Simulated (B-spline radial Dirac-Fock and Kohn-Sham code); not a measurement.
**Rn³¹⁺: scattering cross sections and density moments**

System: radon as Rn³¹⁺ in the configuration 1s2 2s2 2p6 3s2 3p6 3d10 4s2 4p6 4d10 4f9.

Level of theory: Dirac-Fock orbitals of the configuration average with a finite nucleus; a radial finite-basis atomic code.

* Sum of ⟨r⟩: 13.23 bohr
* Sum of ⟨r²⟩: 4.722 bohr²
* Sum of ⟨1/r⟩: 660.84 per bohr
* Langevin diamagnetic susceptibility: -3.74 × 10⁻⁶ cm³/mol
* Lamb shielding (α²/3)Σ⟨1/r⟩: 11730 ppm

Coherent scattering is the Thomson cross section weighted by f₀², without anomalous dispersion; incoherent scattering is Klein-Nishina weighted by S. The Lamb formula is the non-relativistic shielding expression. Electron correlation is left out. A dash stands where the photon energy is too low for the impulse approximation behind that column.

```
hν (keV)  coherent (b)  incoherent (b)  incoherent per electron (b)
  8.0478          1580               –                            –
      10          1412           3.991                       0.0726
      20         755.4           9.396                        0.171
      30         463.4           13.29                        0.242
      50         229.6           17.69                        0.322
     100         76.68           20.65                        0.375
     200         22.98           19.75                        0.359
     500         4.263           15.27                        0.278
```

Incoherent scattering overtakes coherent scattering between 200 and 500 keV.

Values without a named source are computed, but for edge energies of neutral atoms, which are taken from tables.
